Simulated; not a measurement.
Species: the thallium ion Tl2+. Configuration: [Xe] 4f14 5d10 6s1.

Method: scalar-relativistic Kohn-Sham, LDA (Slater exchange, Perdew-Zunger correlation), spin-polarised, spherical densities, finite nucleus; open shells are filled with parallel spins first (spin-orbit coupling, left out, can overturn this in heavy ions); Fermi nuclear charge, rms radius 5.4759 fm; computed with a radial shooting solver on a logarithmic mesh with Libxc functionals.

Energy parts (eV):
part                       energy
total                  -550453.08
kinetic                 619421.70
electron-nucleus      -1371238.21
Hartree                 211345.89
exchange-correlation     -9982.46

Orbitals (lengths in bohr, moments of r in powers of bohr; <r^-3> diverges for s and p1/2):
1s up: occ. 1; eigenvalue (eV) -85531.24; <r^4> 3.767e-07; <r^2> 0.0003694; <r> 0.01633
1s down: occ. 1; eigenvalue (eV) -85531.21; <r^4> 3.767e-07; <r^2> 0.0003694; <r> 0.01633
2s up: occ. 1; eigenvalue (eV) -15246.30; <r^4> 0.00005463; <r^2> 0.005613; <r> 0.06880
2s down: occ. 1; eigenvalue (eV) -15246.28; <r^4> 0.00005463; <r^2> 0.005613; <r> 0.06880
2p up: occ. 3; eigenvalue (eV) -13126.58; <r^4> 0.00004492; <r^2> 0.004757; <r> 0.06236; <r^-3> 28120
2p down: occ. 3; eigenvalue (eV) -13126.57; <r^4> 0.00004492; <r^2> 0.004757; <r> 0.06236; <r^-3> 28120
3s up: occ. 1; eigenvalue (eV) -3652.630; <r^4> 0.001966; <r^2> 0.03614; <r> 0.1777
3s down: occ. 1; eigenvalue (eV) -3652.615; <r^4> 0.001966; <r^2> 0.03614; <r> 0.1777
3p up: occ. 3; eigenvalue (eV) -3042.224; <r^4> 0.002179; <r^2> 0.03731; <r> 0.1794; <r^-3> 6490
3p down: occ. 3; eigenvalue (eV) -3042.209; <r^4> 0.002179; <r^2> 0.03731; <r> 0.1794; <r^-3> 6490
3d up: occ. 5; eigenvalue (eV) -2407.157; <r^4> 0.001672; <r^2> 0.03089; <r> 0.1625; <r^-3> 795.0
3d down: occ. 5; eigenvalue (eV) -2407.143; <r^4> 0.001672; <r^2> 0.03089; <r> 0.1625; <r^-3> 795.0
4s up: occ. 1; eigenvalue (eV) -828.4479; <r^4> 0.04334; <r^2> 0.1734; <r> 0.3920
4s down: occ. 1; eigenvalue (eV) -828.4245; <r^4> 0.04334; <r^2> 0.1734; <r> 0.3920
4p up: occ. 3; eigenvalue (eV) -628.1947; <r^4> 0.05813; <r^2> 0.1984; <r> 0.4179; <r^-3> 1587
4p down: occ. 3; eigenvalue (eV) -628.1684; <r^4> 0.05812; <r^2> 0.1984; <r> 0.4179; <r^-3> 1587
4d up: occ. 5; eigenvalue (eV) -392.9619; <r^4> 0.07887; <r^2> 0.2236; <r> 0.4400; <r^-3> 171.2
4d down: occ. 5; eigenvalue (eV) -392.9323; <r^4> 0.07886; <r^2> 0.2236; <r> 0.4400; <r^-3> 171.2
4f up: occ. 7; eigenvalue (eV) -132.4628; <r^4> 0.1373; <r^2> 0.2629; <r> 0.4677; <r^-3> 34.18
4f down: occ. 7; eigenvalue (eV) -132.4303; <r^4> 0.1372; <r^2> 0.2629; <r> 0.4677; <r^-3> 34.19
5s up: occ. 1; eigenvalue (eV) -149.2346; <r^4> 1.072; <r^2> 0.8612; <r> 0.8763
5s down: occ. 1; eigenvalue (eV) -149.1757; <r^4> 1.070; <r^2> 0.8606; <r> 0.8761
5p up: occ. 3; eigenvalue (eV) -94.3265; <r^4> 1.967; <r^2> 1.145; <r> 1.007; <r^-3> 288.1
5p down: occ. 3; eigenvalue (eV) -94.2320; <r^4> 1.954; <r^2> 1.142; <r> 1.006; <r^-3> 288.6
5d up: occ. 5; eigenvalue (eV) -33.5478; <r^4> 8.232; <r^2> 2.180; <r> 1.368; <r^-3> 18.68
5d down: occ. 5; eigenvalue (eV) -33.2484; <r^4> 7.998; <r^2> 2.151; <r> 1.359; <r^-3> 18.93
6s up: occ. 1; eigenvalue (eV) -26.1462; <r^4> 48.36; <r^2> 5.722; <r> 2.260
6s down: occ. 0; eigenvalue (eV) -25.3980; <r^4> 48.95; <r^2> 5.737; <r> 2.261

The highest occupied level is 6s up at -26.146 eV. Spin moment in Bohr magnetons: 1. Summed over all electrons, <r^2> = 44.06 bohr^2, which gives a Langevin (diamagnetic) susceptibility term of -34.9 x 10^-6 cm^3/mol. The density falls to 0.001 e/bohr^3 at r = 3.60 bohr. For comparison, the ionisation energy in NIST's Atomic Spectra Database is 29.852 eV (measured). In exact Kohn-Sham theory the highest level is minus the ionisation energy, but local and semilocal functionals leave it too shallow, through self-interaction and a potential that decays too fast; potentials with the right tail come closer.

The calculation behind this took 0.28 s of wall time on one thread of Arm Neoverse V2. The host was shared with other jobs.
